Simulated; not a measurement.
Potential energy surface of H₂B (cation, charge +1), singlet: map of symmetric stretch and bend. Scanned: B-H bond length and H-B-H angle.

Computed with CCSDT on RHF/aug-cc-pVDZ, frozen core.

Energy in kJ/mol above the lowest grid point; x is the B-H bond length (Å), y the H-B-H angle (°).

```
|31000011245|
|31000011245|
|32000011345|
|42000112345|
|53111122456|
|54222233456|
|75333344567|
|86444445678|
|98665666789|
|99877778999|
|99998899999|
|99999999999|
```
Scale: ten equal steps from 0.0 (start of '0') to 400.3 (end of '9'), in the order '0123456789'; x runs from 0.990 to 1.58, y from 70.0 (bottom) to 180 (top).

Values above 400 kJ/mol are shown as the top step.

Q: Where are the minima of this surface on the grid?

A: Points that lie below all their neighbours on the grid: x = 1.16, y = 180 on the edge of the grid (0.0 kJ/mol).
